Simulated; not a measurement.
`P[SiH2]CCl` + H₂ → `C[SiH2]P` + HCl at 400 K and 1 bar (hydrogenolysis of a C–Cl bond).

Gas-phase electronic energies from the program, PBE0-D4/def2-TZVP geometries. CCSD(T)/CBS adds triple-zeta CCSD(T) − MP2 to the extrapolated MP2 energy (def2 sets, frozen cores). This one scheme is used for every species. Each species was taken in one conformer, which may not be the lowest.

```csv
species,CCSD(T)/CBS energy (Eh),H − E (kJ/mol),S (J/(mol·K))
`P[SiH2]CCl`,-1131.45718,198.5,382.8
H₂,-1.17544,38.0,139.0
`C[SiH2]P`,-672.28696,216.5,349.4
HCl,-460.38127,29.6,195.4
```

H − E and S are ideal-gas, rigid-rotor, harmonic terms from PBE0-D4/def2-TZVP, for one conformer and one mirror image of each species. For small species the MP2-based limit differs from directly extrapolated CCSD(T) by up to some mEh (0.8 for H₂); such offsets cancel only in part. 1 Eh = 2625.50 kJ/mol, R = 8.31446 J/(mol·K).

**Question.** By hand: ΔE, ΔH, ΔS and ΔG.

**Answer.** ΔE = (-672.28696) + (-460.38127) − (-1131.45718) − (-1.17544) = -0.03561 Eh = -93.5 kJ/mol. Δ(H − E) = 216.5 + 29.6 − 198.5 − 38.0 = 9.6, so ΔH = -83.9 kJ/mol. ΔS = 349.4 + 195.4 − 382.8 − 139.0 = 23.0 J/(mol·K). ΔG = -83.9 − 400 × (23.0)/1000 = -93.1 kJ/mol.

**Question.** By hand: the equilibrium constant, and the temperature at which ΔG would vanish if ΔH and ΔS stayed fixed.

**Answer.** log₁₀ K = −ΔG/(RT ln 10) = 12.2. ΔH and −TΔS have one sign here, so there is no such temperature.

ΔH outweighs TΔS. A doubt of 5 kJ/mol in ΔE shifts log₁₀ K by 0.7 here. Other conformers and mirror images would add mixing entropy, several J/(mol·K) or more a flexible species. These are equilibria of isolated gas molecules and say nothing of rates. Largest T1 diagnostic: 0.012 (customary marks: 0.02 for closed shells, 0.045 for open ones).

Wall times of runs on species here (2 to 10 atoms): PBE0-D4/def2-TZVP relaxation (4 runs), 0.15 to 44 s each; PBE0-D4/def2-TZVP vibrational analysis (4 runs), 0.15 s to 3.4 min each. They ran on 2 threads of Arm Neoverse V1 (where recorded). Some hosts were shared, so the times are rough. The program was a development build.
